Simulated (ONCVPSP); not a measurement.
## What the settings do to the ONCV potential of Pm (Z = 61)

Base potential:

ONCVPSP 4.0.1 input, shortened (lines: element, Z, core and valence counts, functional; n l f; lmax; l rc ep ncon nbas qcut; lloc lpopt rc5 dvloc0; l nproj debl; icmod fcfact rcfact), PBEsol, scalar-relativistic:

```
  Pm 61.00    9    5  -116133      upf
    1    0    2.00
    2    0    2.00
    2    1    6.00
    3    0    2.00
    3    1    6.00
    3    2   10.00
    4    0    2.00
    4    1    6.00
    4    2   10.00
    4    3    4.50
    5    0    2.00
    5    1    6.00
    5    2    0.50
    6    0    2.00
    3
    0    2.70    0.00    4    7    5.70
    1    2.50    0.00    3    6    5.30
    2    3.80    0.00    4    9    3.80
    3    1.10    0.00    3    6   15.20
    4    5    0.70    3.00
    0    2    2.00
    1    2    0.30
    2    2    0.60
    3    3    2.30
    3    5.75    1.70
```

In the p channel the program set the typed energies aside and used -0.882, 0.250 Ha.

All-electron outer shells of the reference configuration (PBEsol, scalar-relativistic, ld1.x):

```json
{"shell": "4d", "level (eV)": "-125.76", "outermost node (bohr)": "0.29", "outermost maximum (bohr)": "0.60"}
{"shell": "5s", "level (eV)": "-43.55", "outermost node (bohr)": "0.70", "outermost maximum (bohr)": "1.29"}
{"shell": "5p", "level (eV)": "-24.01", "outermost node (bohr)": "0.75", "outermost maximum (bohr)": "1.46"}
{"shell": "4f", "level (eV)": "-4.70", "outermost node (bohr)": "–", "outermost maximum (bohr)": "0.63"}
{"shell": "6s", "level (eV)": "-3.78", "outermost node (bohr)": "1.72", "outermost maximum (bohr)": "3.63"}
{"shell": "5d", "level (eV)": "-2.34", "outermost node (bohr)": "0.85", "outermost maximum (bohr)": "2.12"}
```

Cutoffs, loose and tight: the cutoffs (Ha) at which the residual kinetic energy of the hardest occupied pseudo-wave falls to 1 and 0.1 mHa per electron. They do not see the model core or the augmentation charge, which bear on the density cutoff. Test errors are all-electron minus pseudo excitation energies from the reference, over the configurations 4f5 5s2 5p6 5d0 6s2; 4f5 5s2 5p6 5d0 6s1; 4f5 5s2 5p6 5d0 6s0; 4f3 5s2 5p6 5d0 6s0. A dash means not determined; rows that change the core or the reference have their own tests.

A true bound ghost makes a file unfit for plane-wave use even where its test errors are small: the radial tests pick states by their node count and pass the ghost by.

```tsv
change	outcome	cutoff, loose	cutoff, tight	bound ghosts	GHOST(+) flags above zero	largest test error (meV)
base	generated, projector energies reset by the program	96 Ha	106 Ha	s, p, d	none	tests left out (the all-electron energies of this program are off by 10 to 40 meV for near-neutral 4f atoms)
p: rc 1.66	generated, projector energies reset by the program	96 Ha	106 Ha	s, p, d	none	tests left out (the all-electron energies of this program are off by 10 to 40 meV for near-neutral 4f atoms)
f: nproj 0; local potential the f channel	generated, projector energies reset by the program	96 Ha	106 Ha	s, p, d	none	tests left out (the all-electron energies of this program are off by 10 to 40 meV for near-neutral 4f atoms)
p: qcut 5.5	generated, projector energies reset by the program	96 Ha	106 Ha	s, p, d	none	tests left out (the all-electron energies of this program are off by 10 to 40 meV for near-neutral 4f atoms)
d: nproj 3	generated, projector energies reset by the program	96 Ha	106 Ha	s, p, d	none	tests left out (the all-electron energies of this program are off by 10 to 40 meV for near-neutral 4f atoms)
local potential polynomial inside 0.70 bohr (lpopt 5, dvloc0 1.5 Ha)	generated, projector energies reset by the program	96 Ha	106 Ha	s, p, d	s	tests left out (the all-electron energies of this program are off by 10 to 40 meV for near-neutral 4f atoms)
```

What comes out with this change to the base: non-relativistic?

outcome: generated, projector energies reset by the program; cutoff, loose: 97 Ha; cutoff, tight: 107 Ha; bound ghosts: s, p, d; GHOST(+) flags above zero: s; largest test error (meV): tests left out (the all-electron energies of this program are off by 10 to 40 meV for near-neutral 4f atoms).

What comes out with this change to the base: s: qcut 8.5; p: qcut 7.9; d: qcut 5.7; f: qcut 22.7?

outcome: failed: ERROR pspot: first pseudo wave function has node, program will stop. Cause: the optimised pseudo-wave of the first projector has a node, so the radial equation cannot be inverted for a potential.

Time and hardware: 8 timed runs behind this (1 unconverged or failed) lasted 0.4 to 9.1 s of wall time each (median 7.4 s), on one thread (processor not recorded).
